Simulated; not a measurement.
Reactions of `B[SiH](O)OC`.

Isolated molecules relaxed with PBE0-D4/def2-TZVP; ΔE leaves out vibrations. CBS: MP2 limit from def2 TZ/QZ plus the TZ coupled-cluster correction, frozen cores. This one scheme is used for every species, atoms too. No spin–orbit coupling; open shells (•) take unrestricted orbitals. Spin–orbit coupling would lower the free atoms: a little for B, C, O, Si. Elements past krypton have def2 core potentials. Bonds to I are less sure, by a few kJ/mol each and by 10 to 20 or more in all where they break to atoms, as the def2 sets lack core-valence functions. Each species was taken in one conformer, which may not be the lowest.

**Question.** Order these by ΔE at CCSD(T)/CBS, lowest first. (An estimate is asked.)
A. `B[SiH](O)OC` → B• + C• + 7 H• + 2 O• + Si•
B. `B[SiH](O)OC` + `O[SiH2]O` → `CO[SiH](O)[SiH](O)O` + BH₃
C. `B[SiH](O)OC` + H₂S → `CO[SiH](O)S` + BH₃
D. `B[SiH](O)OC` + `O[Si](F)(F)[SiH3]` → `B[SiH](O)[SiH3]` + `CO[Si](O)(F)F`
E. `B[SiH](O)OC` → `C[SiH](O)BO`
F. `B[SiH](O)OC` + H₂O → `CO[SiH](O)O` + BH₃
G. `B[SiH](O)OC` → `OCBO[SiH3]`
H. `B[SiH](O)OC` + `C=C(N)CI` → `BC(=C)CI` + `CO[SiH](N)O`

**Answer.** H (-38.6 kcal/mol), F (-34.2 kcal/mol), E (-31.5 kcal/mol), C (-22.0 kcal/mol), G (-13.3 kcal/mol), D (-3.9 kcal/mol), B (+1.1 kcal/mol), A (+1051.6 kcal/mol).

Largest T1 diagnostic: 0.014, for B•.

Wall times of runs on species here: PBE0-D4/def2-TZVP vibrational analysis (10 runs), 0.8 s to 2.9 min each. They ran on 2 to 4 threads of various AMD EPYC and Arm Neoverse processors (where recorded), plus one NVIDIA H100 GPU for one of the runs. Some shared hosts and GPUs; development build.
